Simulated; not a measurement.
Results of a calculation; reference values are marked as such.
All-electron atom: As IV in [Ar] 3d10 4s2 (the NIST ground configuration).

Code: a radial shooting solver on a logarithmic mesh with Libxc functionals. Model: Dirac Kohn-Sham, PBE, spin-unpolarised, spherical densities, point nucleus.

Energy parts (eV):
part                       energy
total                  -61468.202
kinetic                 62858.089
electron-nucleus      -147351.640
Hartree                 25278.668
exchange-correlation    -2253.318

Orbitals (lengths in bohr, moments of r in powers of bohr; r(max) is where P^2 peaks; r(90%) holds 90 % of the orbital's charge):
orbital  occ.  eigenvalue (eV)      <r>       <r^4>   r(max)  r(90%)  small-component weight
1s1/2       2        -11750.99  0.04549  0.00001999  0.02973  0.0813                1.43e-02
2s1/2       2        -1520.752   0.2025    0.004067   0.1701   0.314                2.78e-03
2p1/2       2        -1362.409   0.1746    0.002835   0.1342   0.286                2.77e-03
2p3/2       4        -1325.837   0.1783    0.003040   0.1373   0.291                2.72e-03
3s1/2       2        -224.6522   0.5979      0.2724   0.5217   0.893                6.49e-04
3p1/2       2        -171.4301   0.6095      0.3276   0.5153   0.935                5.98e-04
3p3/2       4        -166.4019   0.6200      0.3506   0.5238   0.951                5.82e-04
3d3/2       4         -75.3422   0.6695      0.7192   0.4750    1.12                4.59e-04
3d5/2       6         -74.6077   0.6740      0.7385   0.4778    1.13                4.54e-04
4s1/2       2         -44.4253    1.743       17.99    1.532    2.55                1.03e-04
4p1/2       0         -33.1892    1.999       32.13    1.734    2.96                7.96e-05
4p3/2       0         -32.7160    2.025       33.73    1.758    2.99                7.80e-05

The highest occupied level is 4s1/2 at -44.425 eV. The density falls to 0.001 e/bohr^3 at r = 3.15 bohr. Summed over all electrons, <r^2> = 16.39 bohr^2, which gives a Langevin (diamagnetic) susceptibility term of -13 x 10^-6 cm^3/mol.

Timing: the run behind this took 0.1 s on one thread (processor not recorded).
